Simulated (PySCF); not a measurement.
Lowest empty level (eV) of eight silicon and germanium compounds: PBE beside HF, computed with PySCF for isolated molecules in the bases named; differences from unrounded values. The eight are the first of their class met in an unordered collection, after screening for sound electronic states; none was chosen by its value. Each molecule has one DFT geometry for both levels.

```
molecule                                                      basis    HF    PBE  difference
--------------------------------------------------------  ---------  ----  -----  ----------
C₃H₆O₂Si, SMILES C=COC(=O)[SiH3]                          def2-TZVP  2.76  -2.19       -4.95
C2H5ClOSi, SMILES C=C[Si@H](O)Cl                          def2-TZVP  2.73  -1.98       -4.71
Ge(H)(OH)2(OMe) (CH₆GeO₃), SMILES C[O][GeH]([OH])[OH]     def2-TZVP  3.49  -0.67       -4.16
ClF3H2OSi2, SMILES F[Si](F)(F)O[SiH2]Cl                   def2-TZVP  2.92  -1.18       -4.09
CH10FNSi3, SMILES [Si@@H]([SiH2]C)([SiH2]F)N              def2-TZVP  2.06  -1.87       -3.93
Si(F)2(Cl)(vinyl) (C2H3ClF2Si), SMILES F[Si](Cl)(C=C)F    def2-TZVP  2.51  -2.30       -4.81
Si(F)2(OH)(OSiH3) (F₂H₄O₂Si₂), SMILES F[Si](O)(O[SiH3])F  def2-TZVP  2.75  -1.25       -3.99
C₄H₅NSi, SMILES [SiH2]1CC=C1C#N                           def2-TZVP  2.23  -2.60       -4.83
```

PBE lies below HF in 8 and above it in 0 of the eight; the mean signed difference is -4.43 and the largest -4.95 eV.
